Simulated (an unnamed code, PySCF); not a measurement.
CH₇BS (SMILES BC.S), singlet, geometry from GFN2-xTB, with bond 3-1 at 1.4 times its length. Base run: CASSCF(6,4)/STO-3G run with PySCF. It ended on a higher CASSCF solution, not the lowest: the Newton solver finds one 14.339 mEh lower with the same numbers of active electrons and orbitals, and even CASSCF(2,2) lies below it. Every ΔE is measured from this higher solution, and PySCF's SC-NEVPT2 on CASSCF orbitals is built on it.

The PySCF input:
```python
from pyscf import gto, scf, mcscf
import numpy

mol = gto.Mole()
mol.atom = '''
    B    -0.609581   -0.589663   -0.667836
    H    -0.423362   -1.753744   -0.557983
    H    -2.203290   -0.133978   -0.662682
    C     0.337353    0.177482   -1.718720
    H     0.230220    1.263498   -1.686187
    H     0.074307   -0.128476   -2.729543
    H     1.397794   -0.049508   -1.592601
    S     0.008106    0.092068    1.190570
    H     1.318470   -0.044893    0.967477
    H     0.044611    1.387636    0.865371
'''
mol.basis = 'sto-3g'
mol.charge = 0
mol.spin = 0
mol.verbose = 3
mol.build()

mf = scf.RHF(mol)
mf.kernel()
mc = mcscf.CASSCF(mf, 4, 6)
mc.fix_spin_(ss=0.0)
mc.kernel()
occ = numpy.linalg.eigvalsh(mc.fcisolver.make_rdm1(mc.ci, mc.ncas, mc.nelecas))[::-1]
ss = mc.fcisolver.spin_square(mc.ci, mc.ncas, mc.nelecas)[0]
print('natural occupations', occ.round(4), ' <S^2>', round(ss, 4))
```

Programs used: unnamed code, PySCF; a row that names a program was run with it.

Each row names what was changed in the base input (with any setting that the change needs).

```json
[
 {"change": "base", "ΔE vs base (mEh)": "0.000", "natural occupations": "2.00 2.00 1.97 0.03", "<S^2> of the state": "0.00"},
 {"change": "orbitals = fixed (CASCI)", "ΔE vs base (mEh)": "…", "natural occupations": "2.00 2.00 2.00 0.00", "<S^2> of the state": "0.00"},
 {"change": "active space = 2 electrons, 2 orbitals", "ΔE vs base (mEh)": "-14.092", "natural occupations": "1.93 0.07", "<S^2> of the state": "0.00"},
 {"change": "active space = 2 electrons, 3 orbitals", "ΔE vs base (mEh)": "-14.238", "natural occupations": "1.93 0.07 0.00", "<S^2> of the state": "0.00"},
 {"change": "orbitals = fixed (CASCI); correction = SC-NEVPT2", "ΔE vs base (mEh)": "-111.8", "natural occupations": "2.00 2.00 2.00 0.00", "<S^2> of the state": "0.00"},
 {"change": "active space = 2 electrons, 4 orbitals", "ΔE vs base (mEh)": "-14.238", "natural occupations": "1.93 0.07 0.00 0.00", "<S^2> of the state": "0.00"},
 {"change": "correction = SC-NEVPT2", "ΔE vs base (mEh)": "…", "natural occupations": "2.00 2.00 1.97 0.03", "<S^2> of the state": "0.00"},
 {"change": "solver = newton", "ΔE vs base (mEh)": "-14.339", "natural occupations": "2.00 2.00 1.93 0.07", "<S^2> of the state": "0.00"},
 {"change": "state_average = 2 states", "ΔE vs base (mEh)": "3.018", "natural occupations": "-", "<S^2> of the state": "-"},
 {"change": "conv_tol = 1e-5", "ΔE vs base (mEh)": "-14.337", "natural occupations": "2.00 2.00 1.93 0.07", "<S^2> of the state": "0.00"},
 {"change": "code = unnamed; correction = SC-NEVPT2, all electrons", "ΔE vs base (mEh)": "…", "natural occupations": "-", "<S^2> of the state": "-"}
]
```

### Question
Complete the blanks.

### Answer

- orbitals = fixed (CASCI), ΔE vs base (mEh): 19.682
- correction = SC-NEVPT2, ΔE vs base (mEh): -122.7
- code = unnamed; correction = SC-NEVPT2, all electrons, ΔE vs base (mEh): -127.7

Active orbitals are taken around the Fermi level unless the row says otherwise; CASSCF can end in different local minima, and two programs can end on different orbitals. State-averaged rows give the lowest state.

The unnamed code warned in this series: the state or the total is in doubt.
